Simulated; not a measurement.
The ytterbium ion Yb21+, configuration [Kr] 4d10 4f2 5f1 (not the ground configuration).

Calculated with a radial shooting solver on a logarithmic mesh with Libxc functionals: Dirac Kohn-Sham, PBE, spin-unpolarised, spherical densities, finite nucleus; open shells are shared between the two j in proportion to 2j + 1; Fermi nuclear charge, rms radius 5.3108 fm.

Energy parts (eV):
| part | energy |
|---|---|
| total | -378059.77 |
| kinetic | 420452.80 |
| electron-nucleus | -907671.24 |
| Hartree | 116509.00 |
| exchange-correlation | -7350.32 |

Orbitals (lengths in bohr, moments of r in powers of bohr; r(max) is where P^2 peaks; r(90%) holds 90 % of the orbital's charge):
1s1/2: occ. 2; eigenvalue (eV) -61767.97; r(max) 0.01237; <r^2> 0.0005301; r(90%) 0.0357; <r^4> 7.560e-07; small-component weight 6.90e-02
2s1/2: occ. 2; eigenvalue (eV) -10976.20; r(max) 0.07078; <r^2> 0.008158; r(90%) 0.129; <r^4> 0.0001158; small-component weight 1.55e-02
2p1/2: occ. 2; eigenvalue (eV) -10497.94; r(max) 0.05297; <r^2> 0.005864; r(90%) 0.114; <r^4> 0.00007050; small-component weight 1.55e-02
2p3/2: occ. 4; eigenvalue (eV) -9451.582; r(max) 0.05940; <r^2> 0.007078; r(90%) 0.124; <r^4> 0.00009828; small-component weight 1.42e-02
3s1/2: occ. 2; eigenvalue (eV) -2961.973; r(max) 0.1997; <r^2> 0.05343; r(90%) 0.317; <r^4> 0.004307; small-component weight 5.04e-03
3p1/2: occ. 2; eigenvalue (eV) -2751.225; r(max) 0.1875; <r^2> 0.04929; r(90%) 0.309; <r^4> 0.003839; small-component weight 4.98e-03
3p3/2: occ. 4; eigenvalue (eV) -2528.430; r(max) 0.2007; <r^2> 0.05593; r(90%) 0.328; <r^4> 0.004895; small-component weight 4.60e-03
3d3/2: occ. 4; eigenvalue (eV) -2169.528; r(max) 0.1582; <r^2> 0.04381; r(90%) 0.301; <r^4> 0.003392; small-component weight 4.47e-03
3d5/2: occ. 6; eigenvalue (eV) -2120.968; r(max) 0.1619; <r^2> 0.04564; r(90%) 0.306; <r^4> 0.003654; small-component weight 4.37e-03
4s1/2: occ. 2; eigenvalue (eV) -1045.570; r(max) 0.4470; <r^2> 0.2470; r(90%) 0.668; <r^4> 0.08652; small-component weight 1.79e-03
4p1/2: occ. 2; eigenvalue (eV) -958.5843; r(max) 0.4465; <r^2> 0.2518; r(90%) 0.679; <r^4> 0.09171; small-component weight 1.72e-03
4p3/2: occ. 4; eigenvalue (eV) -901.4000; r(max) 0.4716; <r^2> 0.2795; r(90%) 0.714; <r^4> 0.1124; small-component weight 1.60e-03
4d3/2: occ. 4; eigenvalue (eV) -757.1628; r(max) 0.4647; <r^2> 0.2878; r(90%) 0.737; <r^4> 0.1251; small-component weight 1.45e-03
4d5/2: occ. 6; eigenvalue (eV) -745.7608; r(max) 0.4721; <r^2> 0.2965; r(90%) 0.748; <r^4> 0.1324; small-component weight 1.42e-03
4f5/2: occ. 0.857143; eigenvalue (eV) -568.0341; r(max) 0.4169; <r^2> 0.2918; r(90%) 0.768; <r^4> 0.1431; small-component weight 1.17e-03
4f7/2: occ. 1.14286; eigenvalue (eV) -565.4547; r(max) 0.4198; <r^2> 0.2954; r(90%) 0.772; <r^4> 0.1463; small-component weight 1.16e-03
5f5/2: occ. 0.428571; eigenvalue (eV) -319.4537; r(max) 1.084; <r^2> 1.364; r(90%) 1.58; <r^4> 2.647; small-component weight 4.81e-04
5f7/2: occ. 0.571429; eigenvalue (eV) -318.5862; r(max) 1.089; <r^2> 1.374; r(90%) 1.58; <r^4> 2.682; small-component weight 4.79e-04

The highest occupied level is 5f7/2 at -318.59 eV. The density falls to 0.001 e/bohr^3 at r = 2.05 bohr. The electron density at the nucleus is 1.026e+06 e/bohr^3. Summed over all electrons, <r^2> = 7.938 bohr^2, which gives a Langevin (diamagnetic) susceptibility term of -6.29 x 10^-6 cm^3/mol.

Run on one thread of a shared host, so times are rough (Arm Neoverse N1): 0.18 s of CPU time, 0.18 s wall, 14 iterations on 2189 mesh points.
